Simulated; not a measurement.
Species: Ta I. Configuration: [Xe] 4f14 5d3 6s2. All-electron calculation, scalar-relativistic Kohn-Sham, HCTH/407, spin-polarised, spherical densities, finite nucleus; open shells are filled with parallel spins first (spin-orbit coupling, left out, can overturn this in heavy ions); Fermi nuclear charge, rms radius 5.3507 fm. Program: a radial shooting solver on a logarithmic mesh with Libxc functionals.

Local quantities along the radius. ELF = 1/(1 + alpha^2) is the electron localisation function; alpha = (tau - tau_W)/tau_unif compares the Pauli kinetic energy density with that of the uniform gas (summed over spins); s = |grad rho|/(2 (3 pi^2)^(1/3) rho^(4/3)) is the reduced gradient; r v_xc is r times the local exchange-correlation potential of spin up (hartree bohr); 4 pi r^2 rho is in e/bohr. tau is taken from the large components.

r (bohr),ELF,alpha,s,r v_xc,4 pi r^2 rho
0.000689,0.999,0.02255,1.079,-0.06759,4.023
0.0009489,0.999,0.02326,0.9020,-0.07850,6.665
0.001307,0.999,0.02474,0.7725,-0.1018,10.88
0.0018,0.999,0.02740,0.6814,-0.1351,17.39
0.002478,0.999,0.03193,0.6215,-0.1777,27.06
0.003413,0.998,0.03976,0.5881,-0.2300,40.53
0.004662,0.997,0.05342,0.5787,-0.2898,57.20
0.006421,0.994,0.08059,0.5926,-0.3582,76.03
0.008842,0.981,0.1395,0.6309,-0.4283,92.17
0.01218,0.926,0.2829,0.6885,-0.4888,99.56
0.01677,0.707,0.6443,0.7266,-0.5230,95.60
0.02309,0.383,1.269,0.6208,-0.5434,88.52
0.0318,0.375,1.292,0.3612,-0.6513,95.89
0.0438,0.642,0.7472,0.2865,-0.7962,121.1
0.06031,0.735,0.6000,0.4015,-0.9258,133.6
0.08306,0.481,1.038,0.4813,-0.9599,113.0
0.1135,0.374,1.294,0.2676,-1.046,104.5
0.1563,0.684,0.6798,0.2650,-1.236,122.0
0.2152,0.605,0.8081,0.5009,-1.276,94.87
0.2963,0.266,1.660,0.3094,-1.188,61.57
0.4081,0.656,0.7244,0.2073,-1.455,73.22
0.562,0.646,0.7404,0.4619,-1.502,56.33
0.774,0.359,1.337,0.5766,-1.270,26.87
1.066,0.484,1.033,0.5154,-1.237,15.58
1.468,0.545,0.9135,0.7536,-1.168,8.223
2.021,0.297,1.537,0.9419,-0.9994,3.306
2.784,0.350,1.361,0.9085,-0.9168,1.612
3.803,0.514,0.9723,1.366,-0.7241,0.7521
5.237,0.416,1.186,2.414,-0.5526,0.2130
7.212,0.120,2.710,6.056,-0.6440,0.03165
9.932,0.008,11.23,21.41,0.2646,0.001367

On this mesh the ELF has minima near r = 0.027, 0.097, 0.30, 0.77, 2.4 bohr, which separate the shells, and maxima near 0.060 (0.74), 0.18 (0.72), 0.48 (0.71), 1.3 (0.57), 3.8 (0.51).

The calculation behind this took 0.5 s of wall time on one thread (processor not recorded).
